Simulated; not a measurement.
Consider the formal exchange of groups at a B–In bond: `C[B](C)[InH2]` + `C=S` → `CB(C)C=S` + `[InH3]`.

Isolated molecules relaxed with PBE0-D4/def2-TZVP; ΔE leaves out vibrations. CBS: MP2 limit from def2 TZ/QZ plus the TZ coupled-cluster correction, frozen cores. This one scheme is used for every species. DFT in def2-TZVPP. B3LYP here is the variant with VWN-RPA as its local correlation; programs differ in this. def2 core potentials past Kr. For In outer-core shells are correlated without core-valence functions, which leaves a few kJ/mol of doubt a bond. One conformer a species, not always the lowest.

`C[B](C)[InH2]`:

Cartesian coordinates in Å:
```
C 1.543 0.456 0.105
B 0.031 0.060 0.064
C -0.943 0.688 1.112
In -0.734 -1.401 -1.491
H 2.254 -0.286 -0.261
H 1.619 1.312 -0.586
H 1.874 0.827 1.082
H -1.986 0.799 0.808
H -0.948 -0.034 1.946
H -0.584 1.633 1.535
H -0.911 -3.110 -1.214
H -1.214 -0.944 -3.100
```

`C=S`:

Cartesian coordinates in Å:
```
C -0.106 0.023 0.017
S 1.440 -0.309 -0.227
H -0.849 -0.758 0.179
H -0.485 1.045 0.032
```

`CB(C)C=S`:

```xyz
12

C     1.016    0.710    0.864
B    -0.112   -0.012    0.050
C    -0.212    0.100   -1.507
C    -1.131   -0.886    0.827
S    -0.720   -2.447    0.962
H     0.727    1.009    1.874
H     1.447    1.562    0.334
H     1.820   -0.031    0.982
H    -0.860    0.963   -1.719
H    -0.676   -0.765   -1.983
H     0.748    0.312   -1.983
H    -2.046   -0.516    1.300
```

`[InH3]`:

Cartesian coordinates in Å:
```
In 0.000 0.000 0.000
H -0.043 1.716 0.160
H 0.345 -0.714 -1.531
H -0.303 -1.002 1.370
```

| level | ΔE (kJ/mol) |
| --- | --- |
| r2SCAN-D4 | -47.4 |
| r2SCAN | -46.6 |
| B3LYP | -40.3 |
| SCS-MP2/def2-TZVPP | -35.7 |
| CCSD/def2-TZVPP | -34.9 |
| MP2/def2-QZVPP | -35.0 |
| HF/CBS(def2) | -47.3 |
| CCSD/CBS(def2) | -33.0 |

What does CCSD(T)/CBS give? (Best estimate.)

Computed: -33.8 kJ/mol. The listed levels differ from it by -13.6, -12.8, -6.5, -1.9, -1.1, -1.2, -13.5, 0.8 kJ/mol.

Largest T1 diagnostic among the species: 0.016.

The D4 term adds −3.7 kJ/mol with B3LYP and −2.2 kJ/mol with PBE0; it sums over pairs of atoms, weighted by their polarisabilities, and B3LYP, whose exchange is more repulsive, gets the larger term. In def2-TZVPP, CCSD(T) changes the Hartree–Fock value by +12.0 kJ/mol (the triples alone add −0.8 kJ/mol) and MP2 changes it by +11.4 kJ/mol.

CCSD(T)/CBS has its own doubt, a few kJ/mol and more with outer-core shells, so smaller differences from it don't rank the levels.

Wall-clock times of runs on species here (4 to 12 atoms): PBE0-D4/def2-TZVPP single point (4 runs), 0.6 to 3.1 s each on 2 to 4 threads; r2SCAN-D4/def2-TZVPP single point (4 runs), 1.4 to 4.9 s each on 2 to 4 threads; PBE0-D4/def2-TZVP relaxation (4 runs), 3.9 s to 3.9 min each on 2 to 4 threads; CCSD(T)/def2-QZVPP single point (2 runs), 19 to 33 s each on 2 threads; PBE0-D4/def2-TZVP vibrational analysis (3 runs), 12 to 96 s each on 2 to 4 threads; CCSD(T)/def2-TZVPP single point (4 runs), 1.8 s to 2.8 min each on 2 to 4 threads. They ran on Arm Neoverse V1 or Intel Xeon Platinum 8581C (where recorded). Some hosts were shared, and the program was a development build.
